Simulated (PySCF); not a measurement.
**Structure elucidation problem**

The spectra below were simulated for a compound C$_{6}$H$_{13}$NSi.

¹H NMR (300 MHz, computed): δ 6.40 (m, 1H), 6.27 (m, 1H), 5.79 (m, 1H), 3.22 (m, 1H), 2.33 (s, 6H), 1.95 (m, 1H), 1.08 (m, 1H), 0.82 (m, 1H).

¹³C{¹H} NMR (computed): δ 140.2 (CH2), 137.6 (CH), 52.1 (CH), 48.7 (CH3, 2C), 12.3 (CH2).

Theoretical values (PySCF): coordinates at the GFN2-xTB level, PBE0/pcSseg-1 with gauge-including orbitals. Single conformer, gas phase, non-relativistic, averaged over atoms made equivalent by symmetry, fast rotation or ring inversion.

Referencing at the same level of theory: TMS for ¹H (σ = 31.72 ppm), ¹³C (σ = 186.93 ppm).

Question: Which candidate is it?
A. C=C[Si@@H]1C[C@H]1N(C)C
B. C=C/C(C)=N/[C@H](C)[SiH3]
C. C=C(C)[C@H]1C[Si@H](N)C1
D. C=C[C@H](C)N([SiH3])C=C

Answer: A. 

- Rings plus π bonds: 2 (1 ring in the answer).
- 5 carbon signals for 6 carbons: some carbons are equivalent by symmetry or fast rotation.
- Carbon types of the structure: 2 × CH, 2 × CH2, 2 × CH3, leaving 1 H on heteroatoms.
- δC 140.2: terminal =CH2 carbon; an sp2 carbon of a C=C bond.
- δC 137.6: alkene CH; as expected for a trigonal carbon in a double bond.
- δC 52.1, 12.3: three-membered-ring carbon.
- δH 6.40: hydrogen on an alkene CH; a vinylic proton, deshielded by the sp2 carbon and the C=C anisotropy.
- δH 6.27, 5.79: hydrogen on a terminal =CH2 carbon; a vinylic proton, deshielded by the sp2 carbon and the C=C anisotropy.

The others: C=C[C@H](C)N([SiH3])C=C would give 6 carbon signals, not 5; C=C(C)[C@H]1C[Si@H](N)C1 would give 7 signals for carbon-bound and other non-exchanging H, not 8; C=C/C(C)=N/[C@H](C)[SiH3] would give 6 carbon signals, not 5.

Shifts are as computed. Against solution values, carbons near 30 ppm lie about +3 ppm off and those near 130 ppm about +5 ppm. Of 1211 compounds with measured shifts, 218 miss one by over three times the rms of a fit or turn the order of signals round; such compounds aren't used in these exercises. No couplings were computed; multiplicities are counted from neighbouring protons, with m where these are inequivalent, close in shift, in a saturated or five-membered ring or joined by F or P, and br s for small geminal =CH2 splittings.

Timing: 4 timed runs behind this (PBE0/pcSseg-1 NMR shielding; inputs of 21 atoms) took 31 to 63 s of wall time each, on one thread of various AMD EPYC, Arm Neoverse and Intel Xeon processors (where recorded). Some hosts were shared with other jobs.
